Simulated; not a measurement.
Start from `CN[SiH2]C=O` and change one atom or group to get `C=N[SiH2]NC`.

PBE0-D4/def2-TZVP geometries, multiplicity 1. Each molecule was computed in one conformer, which needn't be the lowest.

```csv
property,`CN[SiH2]C=O`
HOMO–LUMO gap (PBE/def2-TZVPP) / eV,2.60
HOMO energy (B3LYP/def2-TZVPP) / eV,-6.32
size of the dipole moment (PBE/def2-TZVPP) / D,1.52
size of the dipole moment (B3LYP/def2-TZVPP) / D,1.63
HOMO–LUMO gap (B3LYP/def2-TZVPP) / eV,4.72
LUMO energy (PBE0/def2-TZVPP) / eV,-1.34
```

Problem. Give the same properties after the change, and the shifts. (An estimate is asked.)

Solution. The program gave:
```tsv
property	`C=N[SiH2]NC`	shift
HOMO–LUMO gap (PBE/def2-TZVPP) / eV	3.53	0.93
HOMO energy (B3LYP/def2-TZVPP) / eV	-6.58	-0.26
size of the dipole moment (PBE/def2-TZVPP) / D	1.16	-0.36
size of the dipole moment (B3LYP/def2-TZVPP) / D	1.18	-0.45
HOMO–LUMO gap (B3LYP/def2-TZVPP) / eV	5.54	0.82
LUMO energy (PBE0/def2-TZVPP) / eV	-0.78	0.56
```

With PBE0 the HOMO falls by 0.29 eV and the LUMO rises by 0.56 eV, so the gap widens by about 0.85 eV. PBE moves the HOMO by -0.33 eV and ωB97M-V by -0.32 eV. Dipoles are sizes alone; their direction can turn.

B3LYP here is the variant with VWN-RPA as its local correlation; programs differ in this.

Positive LUMOs are unbound, so they and the gaps depend on the basis.

Wall-clock times of runs on species here (12 to 13 atoms): PBE0-D4/def2-TZVPP single point (2 runs), 2.4 to 2.6 s each; wB97M-V/def2-TZVPP single point (2 runs), 9.5 to 11 s each; PBE0-D4/def2-TZVP relaxation (2 runs), 37 to 41 s each. They ran on 4 threads of Arm Neoverse V2. The hosts were shared, so the times are rough. The program was a development build.
